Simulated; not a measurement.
The numbers below are computed, except where a source is named.
At VI, 80 electrons, occupied as [Hg].

Level of theory: scalar-relativistic Kohn-Sham, BLYP, spin-polarised, spherical densities, point nucleus (a radial shooting solver on a logarithmic mesh with Libxc functionals).

Energy parts (eV):
part                       energy
total                  -622157.76
kinetic                 711340.66
electron-nucleus      -1555033.00
Hartree                 232706.28
exchange-correlation    -11171.69

Orbitals (lengths in bohr, moments of r in powers of bohr; r(90%) holds 90 % of the orbital's charge):
| orbital | occ. | eigenvalue (eV) | <r> | <1/r> | r(90%) |
|---|---|---|---|---|---|
| 1s | 2 | -96009.37 | 0.01527 | 107.4 | 0.0281 |
| 2s | 2 | -17450.75 | 0.06427 | 25.25 | 0.100 |
| 2p | 6 | -14845.02 | 0.05882 | 21.86 | 0.0961 |
| 3s | 2 | -4299.283 | 0.1659 | 9.346 | 0.243 |
| 3p | 6 | -3560.364 | 0.1685 | 8.373 | 0.252 |
| 3d | 10 | -2842.567 | 0.1528 | 7.834 | 0.237 |
| 4s | 2 | -1054.434 | 0.3632 | 4.043 | 0.520 |
| 4p | 6 | -812.5313 | 0.3884 | 3.613 | 0.562 |
| 4d | 10 | -543.6582 | 0.4064 | 3.255 | 0.603 |
| 4f | 14 | -249.4896 | 0.4176 | 2.884 | 0.657 |
| 5s | 2 | -241.1600 | 0.7874 | 1.745 | 1.12 |
| 5p | 6 | -171.2318 | 0.8926 | 1.503 | 1.28 |
| 5d | 10 | -93.4290 | 1.103 | 1.187 | 1.63 |
| 6s | 2 | -68.9853 | 1.779 | 0.7287 | 2.51 |

The highest occupied level is 6s at -68.985 eV. For comparison, the ionisation energy in NIST's Atomic Spectra Database is 72 eV (theoretical). In exact Kohn-Sham theory the highest level is minus the ionisation energy, but local and semilocal functionals leave it too shallow, through self-interaction and a potential that decays too fast; potentials with the right tail come closer. Summed over all electrons, <r^2> = 34.37 bohr^2, which gives a Langevin (diamagnetic) susceptibility term of -27.2 x 10^-6 cm^3/mol. The density falls to 0.001 e/bohr^3 at r = 3.13 bohr.

Beside tabulated values, note that scalar-relativistic runs lack spin-orbit coupling.

Cost: the run behind this took 0.4 s of wall time on one thread (processor not recorded).
